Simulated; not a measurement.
Isolated molecules relaxed with PBE0-D4/def2-TZVP; ΔE leaves out vibrations. CCSD(T)/CBS is the MP2 limit (def2-TZVPP, def2-QZVPP) plus CCSD(T) − MP2 in def2-TZVPP, frozen cores. This one scheme is used for every species. DFT in def2-TZVPP. B3LYP here is the variant with VWN-RPA as its local correlation; programs differ in this. For Se outer-core shells are correlated without core-valence functions, which leaves a few kJ/mol of doubt a bond. Scalar relativity is left out up to krypton. One conformer a species, not always the lowest. Close contacts that the SMILES don't draw, and that count in the energies: Al···F 2.01 Å in `CB(F)[NH][AlH2]`.

`C[Se]B(C)F` + `[NH2][AlH2]` → `CB(F)[NH][AlH2]` + `C[SeH]`  (ligand exchange at a B–Se bond)

```tsv
level	ΔE (eV)
BLYP-D4	-0.42
B3LYP-D4	-0.48
BLYP	-0.44
LC-ωPBE	-0.57
```

Question: What does CCSD(T)/CBS give? (An estimate is asked.)

Answer: the program gave: -0.51 eV. The listed levels differ from it by 0.09, 0.03, 0.07, -0.06 eV.

Question: What do rigid-rotor, harmonic-oscillator terms from PBE0-D4/def2-TZVP frequencies (298.15 K, 1 bar) make of the CCSD(T)/CBS value? (Estimate.)

Answer: Computed: ΔZPE = -0.04 eV, ΔH = -0.57 eV, ΔS = -17 J/(mol·K), ΔG = -0.51 eV. Modes under 50 cm⁻¹ make the entropy rough.

Largest T1 diagnostic among the species: 0.012.

In def2-TZVPP, CCSD(T) changes the Hartree–Fock value by +0.06 eV (the triples alone add +0.02 eV) and MP2 changes it by +0.10 eV. From BLYP to BHLYP (50 % exact exchange), in def2-TZVPP and without D4, ΔE moves by −0.13 eV.

CCSD(T)/CBS has its own doubt, a few kJ/mol and more with outer-core shells, so smaller differences from it don't rank the levels.

Wall-clock times of runs on species here (6 to 11 atoms): BLYP-D4/def2-TZVPP single point (4 runs), 1.4 to 3.9 s each on 2 to 4 threads; B3LYP-D4/def2-TZVPP single point (4 runs), 2 to 9 s each on 2 to 4 threads; PBE0-D4/def2-TZVP relaxation (4 runs), 9.5 to 46 s each on 2 to 4 threads; CCSD(T)/def2-QZVPP single point, 77 s on 2 threads. The processor was Arm Neoverse V2 (where recorded). Some hosts were shared, and the program was a development build.
